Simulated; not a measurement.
System: MgF, charge 1, multiplicity 1. 
Coordinates optimised at B3LYP-D3(BJ)/def2-TZVP:
SMILES: [F][Mg+]
```xyz
2

Mg     0.0000     0.0000    -0.7312
F      0.0000     0.0000     0.9749
```
Charge +1, spin multiplicity 1.

Property: vertical triplet-singlet gap (E(triplet) - E(singlet); each state is the SCF solution reached for its spin), in eV. Cores are frozen in MP2, double hybrids, RPA and coupled cluster. Open shells: UHF or UKS. Spin-orbit coupling is left out. Non-relativistic. CBS marks a two-point X^-3 extrapolation of the correlation energy; Hartree-Fock from the larger set.

CCSD(T)/CBS(def2-TZVPPD,def2-QZVPPD) gives 5.55 eV.

Task: Another calculation gave 5.18 eV. Which level was it?
(A) BHLYP/def2-TZVPD
(B) wB97X-V/def2-TZVPD
(C) CAM-B3LYP/def2-TZVPD
(D) SVWN5/def2-TZVPD

Result: C, CAM-B3LYP/def2-TZVPD. The others give 5.35 (wB97X-V), 5.82 (SVWN5), 4.74 (BHLYP) eV.
